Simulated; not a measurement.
One composition, many first guesses: Cl2H4O2Si2, drawn as O[Si@H](Cl)O[SiH2]Cl. Multiplicity 1 throughout.

Start A:

```xyz
10

O      0.6840    -0.3190     1.8044
Si     1.0264    -0.7348     0.1728
Cl     3.0068    -1.4086    -0.0036
O      0.7154     0.6026    -0.8734
Si    -0.9285     1.0800    -0.6556
Cl    -1.9591     0.9121    -2.4716
H     -0.0637    -0.9146     2.0625
H      0.1396    -1.8402    -0.2196
H     -1.5550     0.1724     0.3166
H     -1.0660     2.4501    -0.1326
```
Charge 0, spin multiplicity 1.

Calculation: PBE0/def2-TZVP, restricted as run.

```tsv
	start	first stationary point	final structure	point group; torsions Cl3-Si2-O4-Si5, Si2-O4-Si5-Cl6, H7-O1-Si2-Cl3 (°)	ΔE (kcal/mol)
A	torsions set: Cl3-Si2-O4-Si5 = 180 deg, Si2-O4-Si5-Cl6 = -120 deg, H7-O1-Si2-Cl3 = -120 deg	very flat minimum	same bonds	C1; -33, 96, -38	1.0
B	torsions set: Cl3-Si2-O4-Si5 = 0 deg, Si2-O4-Si5-Cl6 = -60 deg, H7-O1-Si2-Cl3 = 180 deg	minimum	same bonds	C1; -52, -38, 58	0.0
C	torsions set: Cl3-Si2-O4-Si5 = 180 deg, Si2-O4-Si5-Cl6 = 180 deg, H7-O1-Si2-Cl3 = 0 deg	very flat minimum	same bonds	C1; 41, 58, 51	0.5
D	flat 2D drawing with 0.05 A of noise	very flat minimum	same bonds	C1; 73, -62, 48	0.9
E	force-field geometry of the drawing	very flat minimum	same bonds	C1; -53, 96, -32	1.0
```

ΔE is the electronic energy of the final structure above the lowest one found. Bonds are judged by distance (1.2 times the sum of covalent radii, 1.32 for bridging hydrogen, 1.5 where pieces are held stiffly; atoms across a flat four-ring of two O, N, S or halogen bridges, and doubly bridged s-block atoms, are not joined). An optimiser finds the nearest stationary point, so a lower structure may exist.
